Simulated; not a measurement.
Ligand exchange: Sc(CH3)2(NH2) + C4H10O → Sc(CH3)2(OH) + C4H11N

Species: Sc(CH3)2(NH2), singlet; C4H10O (2-methyl-1-propanol) `CC(C)CO`, singlet; Sc(CH3)2(OH), singlet; C4H11N (isobutylamine) `CC(C)CN`, singlet. The partners trade NH2 for OH: Sc–NH2 and C–OH bonds give way to Sc–OH and C–NH2.

Shapes, held fixed at every level: PBE0-D4/def2-TZVP. Flexible molecules stand in one conformer, not always the lowest. Programs: an electronic-structure code. Electronic energies: no zero-point or thermal term.

Problem. Estimate ΔE of this reaction.

Solution. The highest level, CCSD(T)/def2-TZVPP, gives ΔE = -84.9 kJ/mol; the levels span -89.8 to -80.0. The column of differences is taken from that level and isn't an error. No measured value is set beside it here. Outer-core shells of Sc are correlated in most correlated rows, in sets that cover them unevenly.

```csv
level,kind,ΔE (kJ/mol),less CCSD(T)/def2-TZVPP
HF/def2-TZVPP,Hartree–Fock,-84.1,+0.8
B3LYP-D4/def2-TZVPP,global hybrid,-80.0,+4.9
wB97X-V/def2-TZVPP,range-separated hybrid,-83.9,+1.0
B2PLYP/def2-TZVPP,double hybrid,-83.5,+1.4
MP2/def2-TZVPP,perturbation theory,-89.8,-4.9
CCSD/def2-TZVPP,coupled cluster or CI,-85.4,-0.5
CCSD(T)/def2-TZVPP,coupled cluster or CI,-84.9,0.0
```

Run times: 17 timed runs behind this (inputs of 11 to 16 atoms) took 4.2 s to 16 min of wall time each (median 7.5 s), on 4 threads of various Arm Neoverse and Intel Xeon processors (where recorded). Some hosts were shared, and the program was a development build.
